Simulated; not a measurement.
`[SiH3][CH2][GaH][SH]` and `[SiH3][CH2][GaH2]` differ in one atom or group.

PBE0-D4/def2-TZVP geometries, multiplicity 1. Each molecule was computed in one conformer, which needn't be the lowest.

Scalar relativity is left out up to krypton.

```csv
property,`[SiH3][CH2][GaH][SH]`
HOMO–LUMO gap (PBE/def2-TZVPP) / eV,4.41
LUMO energy (PBE0/def2-TZVPP) / eV,-1.25
size of the dipole moment (PBE/def2-TZVPP) / D,1.73
HOMO–LUMO gap (PBE0/def2-TZVPP) / eV,6.35
HOMO energy (B3LYP/def2-TZVPP) / eV,-7.35
HOMO–LUMO gap (B3LYP/def2-TZVPP) / eV,5.86
```

(1) What does the change do to each property? (Estimate.)

Results:

(1) Computed: 
| property | `[SiH3][CH2][GaH2]` | shift |
| --- | --- | --- |
| HOMO–LUMO gap (PBE/def2-TZVPP) / eV | 4.45 | 0.04 |
| LUMO energy (PBE0/def2-TZVPP) / eV | -1.58 | -0.33 |
| size of the dipole moment (PBE/def2-TZVPP) / D | 0.99 | -0.74 |
| HOMO–LUMO gap (PBE0/def2-TZVPP) / eV | 6.43 | 0.08 |
| HOMO energy (B3LYP/def2-TZVPP) / eV | -7.80 | -0.45 |
| HOMO–LUMO gap (B3LYP/def2-TZVPP) / eV | 5.94 | 0.08 |

With PBE0 the HOMO falls by 0.42 eV and the LUMO falls by 0.33 eV, so the gap widens by about 0.09 eV. PBE moves the HOMO by -0.41 eV and ωB97M-V by -0.39 eV. Dipoles are sizes alone; their direction can turn.

B3LYP here is the variant with VWN-RPA as its local correlation; programs differ in this.

Positive LUMOs are unbound, so they and the gaps depend on the basis.

Wall times of runs on species here (10 to 11 atoms): PBE0-D4/def2-TZVPP single point (2 runs), 3.6 to 4.6 s each on 2 to 4 threads; B97M-V/def2-TZVPP single point, 16 s on 2 threads; PBE0-D4/def2-TZVP relaxation (2 runs), 29 to 70 s each on 2 to 4 threads; PBE0-D4/def2-TZVP vibrational analysis, 3.2 min on 2 threads. They ran on Arm Neoverse V1 or Arm Neoverse V2. The hosts were shared, so the times are rough. The program was a development build.
